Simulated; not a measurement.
```yaml
crystal:
  periodic: [false, false, false]
  atoms:
    - {symbol: F, position_ang: [1.937676, -2.005874, 0.429679]}
    - {symbol: C, position_ang: [1.315572, -0.876153, 0.299195]}
    - {symbol: C, position_ang: [0.212297, -0.261172, 0.099940]}
    - {symbol: Si, position_ang: [-1.405315, 0.347204, -0.472896]}
    - {symbol: N, position_ang: [1.732994, 0.439044, 0.268219]}
    - {symbol: H, position_ang: [-2.284477, -0.831767, -0.668421]}
    - {symbol: H, position_ang: [-1.990435, 1.251299, 0.548407]}
    - {symbol: H, position_ang: [-1.241806, 1.093489, -1.745558]}
    - {symbol: H, position_ang: [1.812095, 0.797728, 1.224434]}
basis:
  gaussian: {orbitals: def2-mTZVP}
total_charge: 1
magnetization: {spin_polarized: true, initial_magnetization: 5}
hamiltonian: {xc: {name: SPW92}}
output: {forces: true}
```

```sh
$ dft run in.yaml --threads 2 --pin off --events-out ev --progress --plain --max-ram 4352MiB
```

Shortened log:

```
Functional definition: SPW92
1039 factors; their error is unknown
mean field evaluation 1: about -14087.0163 eV, gradient 7.5e1 eV
mean field evaluation 2: about -13400.9007 eV, gradient 2.5e2 eV
mean field evaluation 4: about -14071.7810 eV, gradient 9.6e1 eV
mean field evaluation 8: about -14120.6357 eV, gradient 2.5e0 eV
mean field evaluation 16: about -14120.6824 eV, gradient 8.7e-2 eV
mean field evaluation 32: about -14120.6647 eV, gradient 1.3e-5 eV
mean field -14120.66471229 eV, -518.9248568462 hartree, gradient 1.3e-5 eV, S^2 8.757870; 6 other end points of the search recorded, 0 dependent functions left out
reference -14120.66475183 eV, -518.9248582994 hartree; 25, 20 occupied and 85, 90 virtual orbitals, 1039 factors
Total energy: -14120.66475183 eV, -518.9248582994 hartree
Atom 0 at     1.937676    -2.005874     0.429679 Å, force    -0.287433     0.255176    -0.263837 eV/Å
Atom 1 at     1.315572    -0.876153     0.299195 Å, force     8.158619    -3.868955     0.722720 eV/Å
Atom 2 at     0.212297    -0.261172     0.099940 Å, force   -17.446945     1.110004    -1.769677 eV/Å
Atom 3 at    -1.405315     0.347204    -0.472896 Å, force     3.585972    -1.098742     0.368564 eV/Å
Atom 4 at     1.732994     0.439044     0.268219 Å, force     7.629727     1.688029     0.670629 eV/Å
Atom 5 at    -2.284477    -0.831767    -0.668421 Å, force    -0.968223    -0.907342    -0.475090 eV/Å
Atom 6 at    -1.990435     1.251299     0.548407 Å, force    -0.320097     0.798090     0.711123 eV/Å
Atom 7 at    -1.241806     1.093489    -1.745558 Å, force    -0.679881     0.575663    -0.832511 eV/Å
Atom 8 at     1.812095     0.797728     1.224434 Å, force     0.328262     1.448076     0.868078 eV/Å
Dipole moment:    -0.512093     0.513155     0.094300 e Å
```

Problem. Something in this input is off. What?

Solution. The spin is set far too high for this molecule. Self-consistency was reached. The result belongs to that input, not to the molecule as meant.
